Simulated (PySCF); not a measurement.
## What each rung costs, and what it gives

Saddle point of CH₇BClN, closed shell (BH₂Cl ([BH2][Cl]) + CH₅N ([CH3][NH2]) → CH₆BN ([BH2][NH][CH3]) + HCl; bonds formed: Cl2–H5; dative contacts that become bonds: B1–N6; bonds broken: B1–Cl2, H5–N6), PBE0-D4/def2-TZVP structure:

```xyz
11
angstrom
B -1.1374 -0.6464 0.1129
Cl 0.6605 -2.4076 0.5703
H -1.3246 -0.8808 -1.0378
H -1.8980 -0.9339 0.9801
H 0.5964 -0.8792 0.6518
N -0.0258 0.2672 0.4549
C 0.6698 1.0430 -0.5676
H -0.0995 0.7433 1.3442
H 0.0729 1.8946 -0.9007
H 1.6250 1.4048 -0.1854
H 0.8608 0.3951 -1.4226
```

Barriers are electronic and count from the start structure reached by relaxing down the imaginary mode.

PySCF 2.14 with density fitting (its default auxiliary sets; JK sets also for MP2 and CCSD(T)); basis: as named in each row; cores frozen in the correlated methods. B3LYP uses VWN-RPA correlation. Extrapolation: Hartree–Fock as exp(−7.88 √X), correlation as X^−2.97.

Times are rough, for one single point on 4 threads of a shared host (Arm Neoverse V2).

The estimate by CCSD(T) at an estimated basis limit (MP2 extrapolated from triple and quadruple zeta, plus CCSD(T) − MP2 in triple zeta) is 33.99 kcal/mol.

```tsv
method	basis	time (s)	barrier (kcal/mol)	method less estimate
HF	STO-3G	under 1	51.89	17.89
B3LYP-D4	6-31G	3	30.20	-3.79
PBE0-D4	def2-SVP	4	32.35	-1.64
PBE-D4	def2-SVP	5	28.86	-5.13
MP2	def2-QZVPP	7	33.76	-0.23
SPW92	def2-TZVPP	12	28.99	-5.01
PBE0-D4	def2-TZVPP	14	32.23	-1.76
BHLYP-D4	def2-TZVPP	14	33.54	-0.45
B3LYP-D4	def2-TZVPP	15	30.19	-3.80
PBE-D4	def2-TZVPP	16	28.99	-5.00
CCSD(T)	def2-SVP	36	36.35	2.35
r2SCAN-D4	def2-TZVPP	36	30.30	-3.70
wB97M-V	def2-TZVPP	190	33.40	-0.59
CCSD(T)	def2-TZVPP	710	34.43	0.43
```

All methods are single points on the PBE0-D4 structures.

The T1 diagnostic stays at or below 0.012.

The step is the kind of exchange with an N–H group that builds nitride films in atomic layer and chemical vapour deposition.

Labels in which every atom is bracketed show which atoms are joined, not bond orders.
